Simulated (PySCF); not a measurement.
# LDA on At²⁺ (astatine, charge +2)

Configuration: [Xe] 4f14 5d10 6s2 6p3, high-spin 4S determinant. Calculation: PySCF 2.14, in def2-SVP with the def2 core potential (60 electrons); scalar relativity through the core potential.

```json
{
  "Total energy": "-261.1035 hartree",
  "One-electron energy": "-437.6950 hartree",
  "Hartree (Coulomb) energy": "195.1483 hartree",
  "Exchange-correlation energy": "-18.5569 hartree",
  "⟨S²⟩": "3.7504",
  "⟨L²⟩": "0.000",
  "Sum of ⟨r⟩": "29.32 bohr",
  "Sum of ⟨r²⟩": "48.11 bohr²",
  "Time after the integrals": "0.19 s of wall time on 1 thread of Neoverse-V2 (shared host)"
}
```

```
shell  electrons  mean orbital energy (eV)  rms radius, mean of both spins (bohr)
 5s α          1                   -204.49                                  0.848
 5s β          1                   -204.15                                  0.848
 5p α          3                   -136.35                                  0.959
 5p β          3                   -136.02                                  0.959
 5d α          5                   -58.385                                   1.20
 5d β          5                   -57.852                                   1.20
 6s α          1                   -38.166                                   2.00
 6s β          1                   -36.382                                   2.00
 6p α          3                   -24.138                                   2.50
```

Energies and moments cover only the electrons outside the core potential. Spin-orbit coupling, which splits the p, d and f shells strongly at this Z, is absent. Spin-orbit coupling is strong in this species (close to jj coupling), so the high-spin LS determinant is a model state, not a physical level.
